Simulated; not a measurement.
A made-up structure of CH$_{4}$BClSi, singlet:

```
8
angstrom
Cl -2.4126 1.2394 -0.6106
B -1.0414 0.3878 0.0001
C 0.3752 0.7678 0.3695
Si 0.1899 -1.0698 -0.2780
H -3.3904 1.4975 -1.4744
H 0.7046 0.4903 1.3756
H 0.6131 -1.4849 -1.6382
H 0.6861 -1.9905 0.7690
```

It is relaxed with PBE-D4/def2-SVP and then PBE0-D4/def2-TZVP. Atoms count as bonded within 1.22 times the sum of their covalent radii (H–H: 0.88 Å). The end point is not checked to be a true minimum.

**Question.** Does its bonding change? (A judgement: the text doesn't fix the answer.)

**Answer.** Computed: No: no bond forms or breaks.

Where it ends: The first stage lowers the energy by 2.93 eV in 12 steps. It ends as CH₄BClSi ([ClH][B]1[CH][SiH2]1):
```csv
atom,x (Å),y (Å),z (Å)
Cl1,-2.4572,1.6543,-0.4501
B2,-0.9302,0.4328,-0.1878
C3,0.2524,0.5633,0.5366
Si4,0.1495,-1.0867,-0.3197
H5,-3.1808,0.9116,-1.2145
H6,0.9180,1.1192,1.1778
H7,1.0272,-1.4102,-1.4820
H8,-0.0543,-2.3467,0.4527
```

Labels in which every atom is bracketed show which atoms are joined, not bond orders.

For scale, one of the runs: PBE0-D4/def2-TZVP relaxation, 160 basis functions, launched by `dft run in.yaml --threads 2 --pin off --events-out ev --progress --plain --max-ram 4352MiB`. Hardware: 2 CPU threads of an Arm Neoverse V1, shared host. Wall time about 35 s.
